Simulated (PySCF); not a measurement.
## Dipole response of Ra(83+) (radium, charge +83)

[He] 2s2 2p1, 2P determinant. All numbers are calculated (PySCF 2.14, scalar relativity by spin-free X2C-1e, in an uncontracted even-tempered set (18 s from 68 bohr⁻², ratio 2.2; 13 p from 88 bohr⁻², ratio 2.2; 5 d from 320 bohr⁻², ratio 2.4; 5 f from 490 bohr⁻², ratio 2.4; 4 g from 730 bohr⁻², ratio 2.4)). Coupled (time-dependent) response in atomic units; α is the mean over directions.

| method | mean α (bohr³) | α xx, yy, zz | C₆ (like pair) | S(−4) |
| --- | --- | --- | --- | --- |
| UHF | 3.464e-05 | 4.011e-05, 2.372e-05, 4.011e-05 | 1.153e-07 | 2.903e-09 |
| PBE0 | 3.450e-05 | 3.994e-05, 2.361e-05, 3.994e-05 | 1.146e-07 | 2.882e-09 |

S(−4) is the Cauchy moment in α(ω) = α(0) + S(−4) ω² + …

Spin-orbit coupling is absent.

α(iu) at PBE0:

| u (hartree) | α(iu) (bohr³) |
| --- | --- |
| 0 | 3.450e-05 |
| 10.0 | 3.421e-05 |
| 20.0 | 3.339e-05 |
| 40.0 | 3.049e-05 |
| 60.0 | 2.675e-05 |
| 80.0 | 2.299e-05 |
| 100 | 1.965e-05 |
| 150 | 1.365e-05 |
| 200 | 1.016e-05 |
| 300 | 6.695e-06 |
| 500 | 4.034e-06 |

A single London oscillator, α(iu) = α/(1 + u²/ω²), gives C₆ = (3/4) ω α². Matching the computed C₆ needs ω = 4 × 1.146e-07 / (3 × 3.450e-05²) = 128 hartree.

For an ion, C₆ is the dispersion term alone; charge-induced terms of lower order in 1/R come first.

The components differ because the open shell of this determinant is not spherical; for a pure term their mean is the scalar polarisability.

Spin-orbit coupling, absent here, splits the open shell strongly.
